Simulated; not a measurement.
Isolated molecules relaxed with PBE0-D4/def2-TZVP; ΔE leaves out vibrations. CBS: MP2 limit from def2 TZ/QZ plus the TZ coupled-cluster correction, frozen cores. This one scheme is used for every species. Functionals use def2-TZVPP. One conformer a species, not always the lowest.

Consider the cleavage of the Si–Al bond: `O=[CH][Al]([OH])[SiH3]` + `[CH3][AlH][SH]` → `[CH3][AlH][S][SiH3]` + `O=[CH][AlH][OH]`.

| species | PBE0 energy (Eh) |
| --- | --- |
| `O=[CH][Al]([OH])[SiH3]` | -723.15637 |
| `[CH3][AlH][SH]` | -681.50988 |
| `[CH3][AlH][S][SiH3]` | -972.11083 |
| `O=[CH][AlH][OH]` | -432.57176 |

Question: Work out ΔE.

Answer: ΔE = (-972.11083) + (-432.57176) − (-723.15637) − (-681.50988) = -0.01634 Eh = -42.9 kJ/mol. CCSD(T)/CBS gives -53.9 kJ/mol.

Largest T1 diagnostic among the species: 0.016.

The D4 term adds −6.7 kJ/mol with B3LYP and −3.3 kJ/mol with PBE0; it sums over pairs of atoms, weighted by their polarisabilities, and B3LYP, whose exchange is more repulsive, gets the larger term. From PBE to PBE0 (25 % exact exchange), in def2-TZVPP and without D4, ΔE moves by −5.8 kJ/mol.

B3LYP here is the variant with VWN-RPA as its local correlation; programs differ in this.

Wall-clock times of runs on species here (7 to 11 atoms): PBE0-D4/def2-TZVPP single point (4 runs), 2.3 to 4.4 s each; PBE0-D4/def2-TZVP vibrational analysis (3 runs), 73 s to 2.4 min each. They ran on 2 to 4 threads of Arm Neoverse V1 or Intel Xeon Platinum 8488C (where recorded). Some hosts were shared, so the times are rough. The program was a development build.
